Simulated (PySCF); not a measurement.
All of these have the formula C4H7NO2Si. Method: TDDFT CAM-B3LYP/def2-SVPD, vertical, gas phase, core orbitals frozen in the response (PySCF 2.14.0, density-fitted response routines). Geometries: GFN2-xTB; one conformer of each isolated species. Triplets are in the Tamm–Dancoff approximation. 'Strongest' means the level of largest summed f among the lowest 8 singlets; it needn't be the same kind of state in each.

Question: Rank by computed HOMO energy, highest first.
A. `O=CN[Si@@H]1C=CCO1`
B. `O=C(O)C#CCN[SiH3]`
C. `[H]/N=C/C1=C[Si@H](OC)O1`
D. `[Si@H]1(N=CC(=C)O1)OC`

Answer: C (-8.03 eV), D (-8.49 eV), B (-8.66 eV), A (-9.06 eV).

```csv
SMILES,HOMO (eV),strongest (eV),f (S1),LUMO (eV),f (strongest),α (au),S1 mainly
[H]/N=C/C1=C[Si@H](OC)O1,-8.03,4.42,0.058,-0.64,0.08,85.1,H-1→L (51%)
C=C1C=N[Si@@H](OC)O1,-8.49,5.34,0.002,-0.46,0.35,84.2,H-1→L (94%)
O=C(O)C#CCN[SiH3],-8.66,5.88,0.000,-0.23,0.06,91.4,H-1→L (88%)
O=CN[Si@@H]1C=CCO1,-9.06,6.88,0.001,0.70,0.26,80.5,H→L+2 (31%)
```

H and L stand for HOMO and LUMO.

Timing: 4 timed runs behind this (TDDFT CAM-B3LYP/def2-SVPD; inputs of 15 atoms) needed 47 s to 1.8 min of wall time each, on one thread of Arm Neoverse N1 or Arm Neoverse V1. The hosts were shared, so the times are rough.
